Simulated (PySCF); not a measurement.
Field gradients from PBE0/pcSseg-1 densities (PySCF, non-relativistic) at GFN2-xTB geometries, isolated species, one conformer each; χzz is the principal value of largest magnitude, with Q(14N) = 0.02044 b, Q(17O) = −0.0256 b. GFN2-xTB bond lengths can be off by several hundredths of an ångström, more for odd bonds, and the gradients follow them. With so small a basis the couplings can be 20 % off.

Problem. These 14N couplings (χzz in MHz, η) are listed in rising order: (-6.082, 0.09); (-4.860, 0.41); (-4.593, 0.31); (-4.287, 0.15); (-3.585, 0.47); (3.289, 0.78). Assign them to: N5 (C=N nitrogen) in `[CH3:1][CH2:2][O:3][C@H:4]1[N:5]=[C:6]1[C:7]#[N:8]`; the silicon-bound nitrogen of `C#C[SiH2]O[Si@@]1(C)CCN1`; the silicon-bound nitrogen of `N[Si@H](P)CC[SiH3]`; the secondary amine nitrogen of `CN[C@@]1(C)C[Si@H](F)[SiH2]1`; the nitrogen bridging silicon atoms of `CC1([Si@H](F)N[SiH3])CC1`; the nitrile nitrogen of `CC[Si@@H]1OC[SiH2][C@@H]1C#N`.

Solution. -6.082 MHz, η 0.09: the secondary amine nitrogen of `CN[C@@]1(C)C[Si@H](F)[SiH2]1`; -4.860 MHz, η 0.41: the silicon-bound nitrogen of `C#C[SiH2]O[Si@@]1(C)CCN1`; -4.593 MHz, η 0.31: the silicon-bound nitrogen of `N[Si@H](P)CC[SiH3]`; -4.287 MHz, η 0.15: the nitrile nitrogen of `CC[Si@@H]1OC[SiH2][C@@H]1C#N`; -3.585 MHz, η 0.47: the nitrogen bridging silicon atoms of `CC1([Si@H](F)N[SiH3])CC1`; 3.289 MHz, η 0.78: N5 (C=N nitrogen) in `[CH3:1][CH2:2][O:3][C@H:4]1[N:5]=[C:6]1[C:7]#[N:8]`.

Problem. These 17O couplings (χzz in MHz, η) are listed in rising order: (-10.49, 0.37); (-6.179, 0.06); (9.552, 0.06); (11.88, 0.56); (12.71, 0.72). Assign them to: the siloxane oxygen of `C#C[SiH2]O[Si@@]1(C)CCN1`; the silyl ether oxygen of `CC[Si@@H]1OC[SiH2][C@@H]1C#N`; the amide oxygen of `CNC(=O)/C=C\C#N`; the carbonyl oxygen of `CC#CCC(=O)[Si@H](N)[SiH3]`; the carbonyl oxygen of `C=C(C)[Si@@H]1C[Si@H](N)C1=O`.

Solution. -10.49 MHz, η 0.37: the silyl ether oxygen of `CC[Si@@H]1OC[SiH2][C@@H]1C#N`; -6.179 MHz, η 0.06: the siloxane oxygen of `C#C[SiH2]O[Si@@]1(C)CCN1`; 9.552 MHz, η 0.06: the amide oxygen of `CNC(=O)/C=C\C#N`; 11.88 MHz, η 0.56: the carbonyl oxygen of `CC#CCC(=O)[Si@H](N)[SiH3]`; 12.71 MHz, η 0.72: the carbonyl oxygen of `C=C(C)[Si@@H]1C[Si@H](N)C1=O`.

All sites together:

| nucleus | site | Vzz (au) | η | χzz (MHz) |
| --- | --- | --- | --- | --- |
| 14N | N5 (C=N nitrogen) in [CH3:1][CH2:2][O:3][C@H:4]1[N:5]=[C:6]1[C:7]#[N:8] | 0.685 | 0.78 | 3.289 |
| 14N | the silicon-bound nitrogen of C#C[SiH2]O[Si@@]1(C)CCN1 | -1.012 | 0.41 | -4.860 |
| 14N | the silicon-bound nitrogen of N[Si@H](P)CC[SiH3] | -0.956 | 0.31 | -4.593 |
| 14N | the secondary amine nitrogen of CN[C@@]1(C)C[Si@H](F)[SiH2]1 | -1.266 | 0.09 | -6.082 |
| 14N | the nitrogen bridging silicon atoms of CC1([Si@H](F)N[SiH3])CC1 | -0.747 | 0.47 | -3.585 |
| 14N | the nitrile nitrogen of CC[Si@@H]1OC[SiH2][C@@H]1C#N | -0.893 | 0.15 | -4.287 |
| 17O | the siloxane oxygen of C#C[SiH2]O[Si@@]1(C)CCN1 | 1.027 | 0.06 | -6.179 |
| 17O | the silyl ether oxygen of CC[Si@@H]1OC[SiH2][C@@H]1C#N | 1.743 | 0.37 | -10.49 |
| 17O | the amide oxygen of CNC(=O)/C=C\C#N | -1.588 | 0.06 | 9.552 |
| 17O | the carbonyl oxygen of CC#CCC(=O)[Si@H](N)[SiH3] | -1.975 | 0.56 | 11.88 |
| 17O | the carbonyl oxygen of C=C(C)[Si@@H]1C[Si@H](N)C1=O | -2.113 | 0.72 | 12.71 |

Time and hardware: 9 timed runs behind this (PBE0/pcSseg-1 NMR shielding; inputs of 14 to 20 atoms) took 14 s to 2.4 min of wall time each (median 64 s), on one thread of various AMD EPYC, Arm Neoverse and Intel Xeon processors. The hosts were shared with other jobs.
